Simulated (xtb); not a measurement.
xtb input (GFN2-xTB):

```bash
xtb mol.xyz --gfn 2 --sp --chrg 0 --uhf 0
```
mol.xyz:
```
2

K     -0.00000000    -0.00000000    -1.98622517
K      0.00000000     0.00000000     1.98622517
```

End of the output:

```
         :::::::::::::::::::::::::::::::::::::::::::::::::::::
         ::                     SUMMARY                     ::
         :::::::::::::::::::::::::::::::::::::::::::::::::::::
         :: total energy              -0.381934850749 Eh    ::
         :: gradient norm              0.016517002596 Eh/a0 ::
         :: HOMO-LUMO gap              1.719233500276 eV    ::
         ::.................................................::
         :: SCC energy                -0.382650371475 Eh    ::
         :: -> isotropic ES           -0.000000044282 Eh    ::
         :: -> anisotropic ES          0.002620470080 Eh    ::
         :: -> anisotropic XC          0.009266116258 Eh    ::
         :: -> dispersion             -0.000232677870 Eh    ::
         :: repulsion energy           0.000715520726 Eh    ::
         :: add. restraining           0.000000000000 Eh    ::
         :: total charge              -0.000000000000 e     ::
         :::::::::::::::::::::::::::::::::::::::::::::::::::::

           -------------------------------------------------
          |                Property Printout                |
           -------------------------------------------------

    * Orbital Energies and Occupations

         #    Occupation            Energy/Eh            Energy/eV
      -------------------------------------------------------------
         1        2.0000           -0.1742072              -4.7404 (HOMO)
         2                         -0.1110265              -3.0212 (LUMO)
         3                         -0.0699524              -1.9035
         4                         -0.0699524              -1.9035
         5                         -0.0153883              -0.4187
         6                         -0.0153883              -0.4187
         7                          0.0424106               1.1541
         8                          1.3121332              35.7050
      -------------------------------------------------------------
                  HL-Gap            0.0631807 Eh            1.7192 eV
             Fermi-level           -0.1426168 Eh           -3.8808 eV

     #   Z          covCN         q      C6AA      α(0)
     1  19 K        0.930    -0.000   175.109    42.869
     2  19 K        0.930     0.000   175.109    42.869

 Mol. C6AA /au·bohr⁶  :        700.434907
 Mol. C8AA /au·bohr⁸  :     133732.369641
 Mol. α(0) /au        :         85.738330

Wiberg/Mayer (AO) data.
largest (>0.10) Wiberg bond orders for each atom

 ---------------------------------------------------------------------------
     #   Z sym  total        # sym  WBO       # sym  WBO       # sym  WBO
 ---------------------------------------------------------------------------
     1  19 K    1.000 --     2 K    1.000
     2  19 K    1.000 --     1 K    1.000
 ---------------------------------------------------------------------------

Topologies differ in total number of bonds
Writing topology from bond orders to xtbtopo.mol

molecular dipole:
                 x           y           z       tot (Debye)
Note: The following floating-point exceptions are signalling: IEEE_UNDERFLOW_FLAG IEEE_DENORMAL
normal termination of xtb
 q only:        0.000       0.000       0.000
   full:        0.000      -0.000       0.000       0.000
molecular quadrupole (traceless):
                xx          xy          yy          xz          yz          zz
 q only:        0.000       0.000       0.000       0.000       0.000      -0.000
  q+dip:       -8.253       0.000      -8.253       0.000      -0.000      16.507
   full:       -4.293       0.000      -4.293       0.000      -0.000       8.585

           -------------------------------------------------
          | TOTAL ENERGY               -0.381934850749 Eh   |
          | GRADIENT NORM               0.016517002596 Eh/α |
          | HOMO-LUMO GAP               1.719233500276 eV   |
           -------------------------------------------------

------------------------------------------------------------------------
------------------------------------------------------------------------
 total:
 SCF:
```
